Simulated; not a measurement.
A set of 12 reactions (substitution), with CCSD(T)/CBS values in kJ/mol:

| reaction | ΔE |
| --- | --- |
| `CBOCN` + `[NH]=[Mo](=[NH])([NH2])[OH]` → `C[O][Mo](=[NH])(=[NH])[NH2]` + `BOCN` | 87.6 |
| `O=CN[SiH3]` + `[OH][SnH3]` → `O=C[O][SnH3]` + `N[SiH3]` | -20.2 |
| `CCCCCO` + `[OH][Sc]([OH])[OH]` → `C[O][Sc]([OH])[OH]` + `CCCCO` | 49.1 |
| `C=CCB(F)F` + `BN[SiH3]` → `BN([SiH3])C=C` + `CB(F)F` | 3.4 |
| `C[SiH2]N[SiH2]O` + `N=C(N)S` → `CSC(=N)N` + `O[SiH2]N[SiH3]` | 51.9 |
| `C=CSC[SiH3]` + `O[SiH2]F` → `C=CO[SiH2]F` + `[SiH3]CS` | 38.4 |
| `COCBC=N` + `OCS` → `N=CSCO` + `BCOC` | 5.3 |
| `N#CC=O` + `C[SiH](N)N` → `C[SiH](N)NC#N` + `C=O` | 5.6 |
| `OC(O)Cl` + `N[SiH3]` → `OC(O)N[SiH3]` + HCl | -16.2 |
| `F[CH2][SnH2][F]` + `O=CCO` → `O=CCOCF` + `[F][SnH3]` | 19.0 |
| `CCC(C)OC(C)(C)C` + `CCC(C)O` → `CC[C@H](C)O[C@@H](C)CC` + `CC(C)(C)O` | -11.1 |
| `C=[CH][SnH]([CH3])[F]` + `O/C=C\F` → `CO/C=C/F` + `C=[CH][SnH2][F]` | 96.1 |

Program: an electronic-structure code. Geometries: PBE0-D4/def2-TZVP. ΔE: electronic, gas phase. CBS: MP2 limit from def2 TZ/QZ plus the TZ coupled-cluster correction, frozen cores. This one scheme is used for every species. Double bonds are as drawn, so ΔE can hold a change between cis and trans. Functionals use def2-TZVPP. B3LYP here is the variant with VWN-RPA as its local correlation; programs differ in this. Elements past krypton have def2 core potentials. For Mo, Sc, Sn outer-core shells are correlated without core-valence functions, which leaves a few kJ/mol of doubt a bond. Scalar relativity is left out up to krypton. Each species was taken in one conformer, which may not be the lowest.

Problem. Give the mean, mean absolute and largest difference (level minus CCSD(T)/CBS, kJ/mol) for: PBE0-D4, B3LYP-D4, ωB97X-V, ωB97M-V, B2PLYP, r2SCAN, SCS-MP2/def2-TZVPP, CCSD(T)/def2-TZVPP, HF/def2-QZVPP, MP2/def2-QZVPP, SCS-MP2/def2-QZVPP, HF/CBS(def2), MP2/CBS(def2), CCSD/CBS(def2). (Estimate.)

Solution. Computed: 
```json
{"level": "PBE0-D4", "mean": "-3.6", "mean absolute": "4.3", "largest": "-11.6"}
{"level": "B3LYP-D4", "mean": "-5.2", "mean absolute": "6.1", "largest": "-13.5"}
{"level": "ωB97X-V", "mean": "-4.8", "mean absolute": "4.9", "largest": "-14.4"}
{"level": "ωB97M-V", "mean": "-2.5", "mean absolute": "3.2", "largest": "-10.3"}
{"level": "B2PLYP", "mean": "-3.4", "mean absolute": "4.3", "largest": "-10.5"}
{"level": "r2SCAN", "mean": "-4.0", "mean absolute": "5.2", "largest": "-16.9"}
{"level": "SCS-MP2/def2-TZVPP", "mean": "-2.3", "mean absolute": "2.8", "largest": "-8.0"}
{"level": "CCSD(T)/def2-TZVPP", "mean": "-2.6", "mean absolute": "2.8", "largest": "-8.6"}
{"level": "HF/def2-QZVPP", "mean": "-7.1", "mean absolute": "11.2", "largest": "-22.8"}
{"level": "MP2/def2-QZVPP", "mean": "1.0", "mean absolute": "2.7", "largest": "7.5"}
{"level": "SCS-MP2/def2-QZVPP", "mean": "-0.7", "mean absolute": "1.8", "largest": "-4.5"}
{"level": "HF/CBS(def2)", "mean": "-7.1", "mean absolute": "11.2", "largest": "-22.7"}
{"level": "MP2/CBS(def2)", "mean": "2.1", "mean absolute": "3.9", "largest": "9.4"}
{"level": "CCSD/CBS(def2)", "mean": "0.3", "mean absolute": "1.9", "largest": "5.2"}
```

The largest T1 diagnostic in the set is 0.022, for `[NH]=[Mo](=[NH])([NH2])[OH]` (customary mark 0.02).

CCSD(T)/CBS is a level of theory with its own doubt, and the functionals carry their triple-zeta basis error, so these figures describe this set and don't rank the functionals.

Wall-clock times of runs on species here (2 to 27 atoms): PBE0-D4/def2-TZVPP single point (47 runs), 0.2 to 7 s each on 2 to 4 threads, plus one NVIDIA H100 GPU for 6 of the runs; wB97X-V/def2-TZVPP single point (47 runs), 0.6 to 13 s each on 2 to 4 threads, plus one NVIDIA H100 GPU for 6 of the runs; wB97M-V/def2-TZVPP single point (47 runs), 0.8 to 19 s each on 2 to 4 threads, plus one NVIDIA H100 GPU for 6 of the runs; MP2/def2-QZVPP single point (43 runs), 3.6 to 50 s each on 2 to 4 threads, plus one NVIDIA H100 GPU for 6 of the runs; CCSD(T)/def2-QZVPP single point (4 runs), 0.95 s to 1.9 min each on 2 to 4 threads; CCSD(T)/def2-TZVPP single point (47 runs), 0.25 s to 17 min each on 2 to 4 threads, plus one NVIDIA H100 GPU for 6 of the runs. They ran on various AMD EPYC, Arm Neoverse and Intel Xeon processors (where recorded). Some hosts and some GPUs were shared, so the times are rough. The program was a development build.
